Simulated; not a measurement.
Program: an electronic-structure code. Geometries: PBE0-D4/def2-TZVP. ΔE: electronic, gas phase. CBS: MP2 limit from def2 TZ/QZ plus the TZ coupled-cluster correction, frozen cores. Functionals use def2-TZVPP. def2 core potentials past Kr. For Ga, Sb outer-core shells are correlated without core-valence functions, which leaves a few kJ/mol of doubt a bond. Scalar relativity is left out up to krypton. One conformer a species, not always the lowest.

Consider the redistribution: `[SH][GaH][CH2][SbH2]` + `OC[SiH2]F` → `OC[SiH2][SbH2]` + `F[CH2][GaH][SH]`.

`[SH][GaH][CH2][SbH2]`:

Z-matrix (Å, degrees):
```
Ga
C 1 1.947
Sb 1 3.265 2 40.2
S 1 2.211 2 115.2 3 -96.2
H 1 1.561 2 125.7 3 79.6
H 2 1.089 1 114.0 3 117.1
H 2 1.090 1 114.2 3 -115.9
H 3 1.722 1 60.7 2 -160.9
H 3 1.712 1 83.7 2 105.4
H 4 1.342 1 94.9 2 173.7
```

`OC[SiH2]F`:

Cartesian coordinates in Å:
```
O -1.384 -1.043 0.178
C -0.352 -0.263 0.769
Si 0.601 0.706 -0.524
F 1.117 -0.371 -1.601
H -0.986 -1.636 -0.465
H 0.325 -0.880 1.377
H -0.839 0.430 1.462
H 1.787 1.391 0.051
H -0.269 1.666 -1.245
```

`OC[SiH2][SbH2]`:

```xyz
11

O     1.506    0.189    1.096
C     0.902    0.937    0.057
Si   -0.116   -0.132   -1.135
Sb   -1.888   -1.504    0.139
H     0.820   -0.318    1.542
H     0.276    1.751    0.449
H     1.717    1.408   -0.501
H     0.759   -1.088   -1.867
H    -0.824    0.726   -2.126
H    -2.395   -0.099    0.974
H    -0.756   -1.870    1.374
```

`F[CH2][GaH][SH]`:

Cartesian coordinates in Å:
```
F -0.721 -0.653 -1.454
C -0.232 0.551 -0.958
Ga 0.430 0.329 0.906
S 0.249 -1.691 1.734
H -1.038 1.291 -1.007
H 0.567 0.893 -1.624
H 1.049 1.452 1.795
H -0.304 -2.170 0.605
```

Task: Is it downhill or uphill in electronic energy at CCSD(T)/CBS, and by how much? (Best estimate.)

Result: The calculation gave: Uphill: ΔE = +205.0 kJ/mol.

Task: What do these levels give: PBE0-D4, B2PLYP, PBE0, MP2/def2-TZVPP, HF/CBS(def2), CCSD/CBS(def2)? (Estimate.)

Result: Computed: PBE0-D4 178.3, B2PLYP 197.5, PBE0 177.4, MP2/def2-TZVPP 217.5, HF/CBS(def2) 207.2, CCSD/CBS(def2) 205.9 kJ/mol.

Largest T1 diagnostic among the species: 0.014.

From PBE to PBE0 (25 % exact exchange), in def2-TZVPP and without D4, ΔE moves by +9.9 kJ/mol.

Wall times of runs on species here (8 to 11 atoms): PBE0-D4/def2-TZVPP single point (4 runs), 0.95 to 6 s each; PBE0-D4/def2-TZVP relaxation (4 runs), 7.5 s to 2.9 min each; CCSD(T)/def2-TZVPP single point (4 runs), 23 s to 6.9 min each; PBE0-D4/def2-TZVP vibrational analysis (2 runs), 2.2 to 4.4 min each. They ran on 2 to 4 threads of various AMD EPYC and Arm Neoverse processors. The hosts were shared, so the times are rough. The program was a development build.
